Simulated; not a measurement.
Two members of one family (Oligo(3-methylthiophene)), computed with an electronic-structure code in the gas phase. The two geometries come from different levels. Binding counts from free atoms in the multiplicity of their measured ground term, without zero-point energy. Sets without diffuse functions give affinities that are too small. A dash marks a value that wasn't run or was left out as unsound. The structures are stationary points that may keep the symmetry of their start. Remarks come from the PBE and PBE0 runs and from stability tests at other levels; not every state was tested. A HOMO above zero means that the electron is unbound at that level and held by the basis, or that self-interaction error raises the level; the energy of removing that electron tells which.

First: Cc1csc(-c2sc(-c3sccc3C)cc2C)c1 (singlet, charge 0, PBE-D4/def2-SVP geometry).

Cartesian coordinates in Å:
```
C -3.700 3.918 0.624
C -2.328 3.423 0.990
C -1.457 4.081 1.845
S 0.041 3.240 2.043
C -0.468 1.949 0.964
C 0.374 0.815 0.653
S -0.260 -0.422 -0.414
C 1.207 -1.377 -0.316
C 1.375 -2.624 -1.028
S 2.942 -3.413 -0.981
C 2.388 -4.721 -1.963
C 1.064 -4.561 -2.316
C 0.467 -3.371 -1.795
C -0.964 -2.989 -2.050
C 2.124 -0.735 0.516
C 1.676 0.494 1.070
C 2.514 1.331 1.992
C -1.756 2.213 0.496
H -3.784 4.101 -0.468
H -4.480 3.173 0.888
H -3.944 4.864 1.146
H -1.621 5.029 2.372
H 3.073 -5.537 -2.225
H 0.515 -5.281 -2.939
H -1.484 -3.779 -2.626
H -1.045 -2.044 -2.629
H -1.527 -2.832 -1.106
H 3.117 -1.154 0.730
H 3.503 0.862 2.156
H 2.032 1.462 2.984
H 2.685 2.350 1.585
H -2.278 1.537 -0.197
```

```csv
level,HOMO (eV),LUMO (eV),gap (eV),vertical IE (eV),vertical EA (eV),vertical triplet (eV),binding per atom (eV)
PBE-D4/def2-SVP,-4.47,-2.24,2.23,–,–,–,5.07
PBE-D4/def2-TZVP,-4.53,-2.34,2.18,6.43,0.57,1.95,5.01
r2SCAN-D4/def2-TZVP,-4.63,-2.30,2.33,–,–,–,4.85
PBE0-D4/def2-SVP,-5.32,-1.66,3.65,–,–,–,4.96
PBE0-D4/def2-TZVP,-5.30,-1.72,3.59,6.57,0.54,2.03,4.90
```

Remarks: HOMO above zero (-1 doublet).

Second: Cc1csc(-c2sc(-c3sc(-c4sccc4C)cc3C)cc2C)c1 (singlet, charge 0, r2SCAN-D4/def2-SVP geometry).

```xyz
42

C     4.902   -4.290   -3.511
C     3.688   -4.319   -2.632
C     3.084   -5.472   -2.170
S     1.712   -5.144   -1.179
C     1.914   -3.413   -1.358
C     1.030   -2.457   -0.740
S     1.268   -0.762   -1.092
C    -0.059   -0.275   -0.065
C    -0.429    1.100    0.132
S    -1.646    1.469    1.331
C    -1.565    3.182    1.008
C    -2.377    4.148    1.706
S    -2.219    5.839    1.283
C    -3.398    6.309    2.444
C    -3.893    5.224    3.126
C    -3.324    3.981    2.722
C    -3.715    2.669    3.333
C    -0.623    3.424    0.016
C     0.025    2.271   -0.488
C     1.069    2.327   -1.562
C    -0.640   -1.403    0.504
C    -0.045   -2.633    0.137
C    -0.536   -3.956    0.645
C     3.015   -3.155   -2.166
H     4.690   -3.780   -4.466
H     5.256   -5.305   -3.741
H     5.729   -3.743   -3.029
H     3.380   -6.504   -2.359
H    -3.660    7.361    2.559
H    -4.651    5.304    3.909
H    -4.137    1.977    2.585
H    -4.472    2.822    4.115
H    -2.853    2.157    3.792
H    -0.402    4.430   -0.350
H     2.053    1.993   -1.193
H     0.811    1.680   -2.417
H     1.181    3.355   -1.935
H    -1.497   -1.342    1.181
H     0.261   -4.517    1.161
H    -1.364   -3.813    1.352
H    -0.899   -4.599   -0.175
H     3.335   -2.139   -2.412
```

Estimate the same table for the second.


| level | HOMO (eV) | LUMO (eV) | gap (eV) | vertical IE (eV) | vertical EA (eV) | vertical triplet (eV) | binding per atom (eV) |
| --- | --- | --- | --- | --- | --- | --- | --- |
| PBE-D4/def2-SVP | -4.32 | -2.39 | 1.93 | – | – | – | 5.11 |
| PBE-D4/def2-TZVP | -4.36 | -2.48 | 1.88 | 6.04 | 0.93 | 1.71 | 5.05 |
| r2SCAN-D4/def2-TZVP | -4.46 | -2.45 | 2.01 | – | – | – | 4.89 |
| PBE0-D4/def2-SVP | -5.12 | -1.86 | 3.26 | – | – | – | 5.00 |
| PBE0-D4/def2-TZVP | -5.10 | -1.90 | 3.19 | 6.21 | 0.87 | 1.85 | 4.94 |

Remarks: HOMO above zero (-1 doublet).

Wall time of the runs: PBE-D4/def2-SVP single point (2 runs, 32 to 42 atoms), 3.2 to 4.7 s each; PBE0-D4/def2-SVP single point (2 runs, 32 to 42 atoms), 3 to 7.5 s each; PBE-D4/def2-TZVP single point (8 runs, 32 to 42 atoms), 5.5 to 10 s each; r2SCAN-D4/def2-TZVP single point (2 runs, 32 to 42 atoms), 5.5 to 11 s each; PBE0-D4/def2-TZVP single point (8 runs, 32 to 42 atoms), 6.5 to 15 s each; r2SCAN-D4/def2-SVP relaxation (42 atoms), 30 s; PBE-D4/def2-SVP relaxation (32 atoms), 59 s. They ran on one NVIDIA H100 GPU, with 2 threads of AMD EPYC 7R13. Launch command of the longest: `dft run in.yaml --threads 2 --pin off --events-out ev --progress --plain --max-ram 32768MiB --backend cuda --devices 0, --max-vram 18GiB`. This isn't a like-for-like benchmark. The hosts and some GPUs were shared with other jobs. The program was a development build.
